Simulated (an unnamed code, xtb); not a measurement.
One start, two levels: Cl4HSi2 (intended: SMILES Cl[SiH][Si](Cl)(Cl)Cl), torsions set: Cl1-Si2-Si3-Cl4 = 180 deg.

```xyz
7

Cl     0.9558     1.6014    -2.0930
Si    -0.4887     0.4352    -1.3043
Si     0.0951    -0.5831     0.6741
Cl    -1.2314    -1.8027     1.6274
Cl     0.6326     0.8175     2.0484
Cl     1.7469    -1.7105     0.2968
H     -1.7102     1.2425    -1.2495
```
Charge 0, spin multiplicity 2.

With GFN2-xTB as run in xtb the first stationary point (minimum) lies 1.38 kcal/mol below the start; the intended bonds are there; point group C1.

Question: What does PBE0/def2-TZVP, unrestricted as run in the unnamed code give from the same start?

Answer: The same connectivity: the first stationary point (minimum) lies 2.82 kcal/mol below the start; the intended bonds are there; point group C1.
Distances (Å): Cl1–Si2 2.051, Si2–Si3 2.332, Si2–H7 1.489, Si3–Cl4 2.043, Si3–Cl5 2.042, Si3–Cl6 2.037; angles (°): Cl1–Si2–Si3 110.5, Cl1–Si2–H7 108.7, Si3–Si2–H7 112.0, Si2–Si3–Cl4 107.2, Si2–Si3–Cl5 113.6, Si2–Si3–Cl6 109.9, Cl4–Si3–Cl5 108.6, Cl4–Si3–Cl6 109.2, Cl5–Si3–Cl6 108.2. GFN2-xTB: This xTB method has no spin polarisation; the multiplicity only sets the occupations.
PBE0: <S²> = 0.75. Bonds are judged by distance (1.2 times the sum of covalent radii, 1.32 for bridging hydrogen, 1.5 where pieces are held stiffly; atoms across a flat four-ring of two O, N, S or halogen bridges, and doubly bridged s-block atoms, are not joined).
